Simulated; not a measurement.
All-electron atom: Db2+ in [Rn] 5f14 6d2 7s1 (the NIST ground configuration).

Calculated with a radial shooting solver on a logarithmic mesh with Libxc functionals: scalar-relativistic Kohn-Sham, LDA (Slater exchange, VWN5 correlation), spin-polarised, spherical densities, point nucleus; open shells are filled with parallel spins first (spin-orbit coupling, left out, can overturn this in heavy ions); hard spherical wall at 2 bohr.

Energy parts (eV):
part                       energy
total                 -1074456.28
kinetic                1367279.92
electron-nucleus      -2819733.40
Hartree                 394028.68
exchange-correlation    -16031.48

Orbitals (lengths in bohr, moments of r in powers of bohr; <r^-3> diverges for s and p1/2; r(max) is where P^2 peaks):
| orbital | occ. | eigenvalue (eV) | r(max) | <r^-3> | <r^4> | <r^2> |
|---|---|---|---|---|---|---|
| 1s up | 1 | -162214.7 | 0.006172 | - | 9.199e-08 | 0.0001743 |
| 1s down | 1 | -162214.6 | 0.006172 | - | 9.199e-08 | 0.0001743 |
| 2s up | 1 | -31982.64 | 0.03866 | - | 0.00001172 | 0.002560 |
| 2s down | 1 | -31982.37 | 0.03866 | - | 0.00001172 | 0.002560 |
| 2p up | 3 | -24952.19 | 0.03477 | 85470 | 0.00001277 | 0.002517 |
| 2p down | 3 | -24951.94 | 0.03477 | 85470 | 0.00001277 | 0.002516 |
| 3s up | 1 | -8374.238 | 0.1109 | - | 0.0004145 | 0.01653 |
| 3s down | 1 | -8374.060 | 0.1109 | - | 0.0004145 | 0.01653 |
| 3p up | 3 | -6481.757 | 0.1176 | 21870 | 0.0005666 | 0.01902 |
| 3p down | 3 | -6481.578 | 0.1176 | 21870 | 0.0005665 | 0.01902 |
| 3d up | 5 | -5192.752 | 0.09690 | 2101 | 0.0004484 | 0.01608 |
| 3d down | 5 | -5192.531 | 0.09690 | 2101 | 0.0004484 | 0.01608 |
| 4s up | 1 | -2268.585 | 0.2459 | - | 0.007905 | 0.07447 |
| 4s down | 1 | -2268.309 | 0.2459 | - | 0.007904 | 0.07447 |
| 4p up | 3 | -1655.849 | 0.2705 | 6151 | 0.01211 | 0.09149 |
| 4p down | 3 | -1655.566 | 0.2705 | 6151 | 0.01211 | 0.09148 |
| 4d up | 5 | -1165.144 | 0.2730 | 551.2 | 0.01479 | 0.09872 |
| 4d down | 5 | -1164.830 | 0.2730 | 551.3 | 0.01478 | 0.09871 |
| 4f up | 7 | -684.6452 | 0.2316 | 128.4 | 0.01427 | 0.09141 |
| 4f down | 7 | -684.3426 | 0.2316 | 128.5 | 0.01426 | 0.09139 |
| 5s up | 1 | -519.9381 | 0.4955 | - | 0.1232 | 0.2972 |
| 5s down | 1 | -519.3745 | 0.4955 | - | 0.1231 | 0.2971 |
| 5p up | 3 | -321.2321 | 0.5618 | 1648 | 0.2219 | 0.3948 |
| 5p down | 3 | -320.6638 | 0.5618 | 1648 | 0.2215 | 0.3946 |
| 5d up | 5 | -150.4182 | 0.6245 | 124.0 | 0.4203 | 0.5311 |
| 5d down | 5 | -149.7723 | 0.6244 | 124.2 | 0.4178 | 0.5299 |
| 6s up | 1 | -60.4851 | 1.032 | - | 1.985 | 1.243 |
| 6s down | 1 | -58.9681 | 1.029 | - | 1.966 | 1.236 |
| 6p up | 3 | -6.1325 | 1.209 | 389.7 | 2.840 | 1.516 |
| 6p down | 3 | -4.1778 | 1.205 | 393.9 | 2.819 | 1.510 |
| 5f up | 7 | 4.6388 | 0.7366 | 17.72 | 1.124 | 0.8643 |
| 5f down | 7 | 5.6542 | 0.7352 | 17.89 | 1.105 | 0.8568 |
| 6d up | 2 | 53.6952 | 1.356 | 41.48 | 3.546 | 1.699 |
| 6d down | 0 | 55.9354 | 1.352 | 41.69 | 3.528 | 1.694 |
| 7s up | 1 | 119.3864 | 1.556 | - | 4.127 | 1.762 |
| 7s down | 0 | 121.5488 | 1.555 | - | 4.134 | 1.765 |
| 6f up | 0 | 130.8264 | 1.480 | 14.94 | 3.752 | 1.668 |
| 6f down | 0 | 133.0123 | 1.477 | 14.86 | 3.753 | 1.670 |
| 7p up | 0 | 184.0059 | 1.612 | 634.3 | 4.054 | 1.712 |
| 7p down | 0 | 185.9908 | 1.612 | 632.8 | 4.066 | 1.716 |
| 7d up | 0 | 258.8425 | 1.653 | 73.55 | 3.901 | 1.650 |
| 7d down | 0 | 260.6732 | 1.653 | 73.44 | 3.912 | 1.653 |

The highest occupied level is 7s up at 119.39 eV. The configuration is held as typed, so some empty levels lie below it. The density falls to 0.001 e/bohr^3 at r = 1.97 bohr. Summed over all electrons, <r^2> = 40.32 bohr^2, which gives a Langevin (diamagnetic) susceptibility term of -31.9 x 10^-6 cm^3/mol.

The run behind this took 0.42 s of wall time on one thread (processor not recorded).
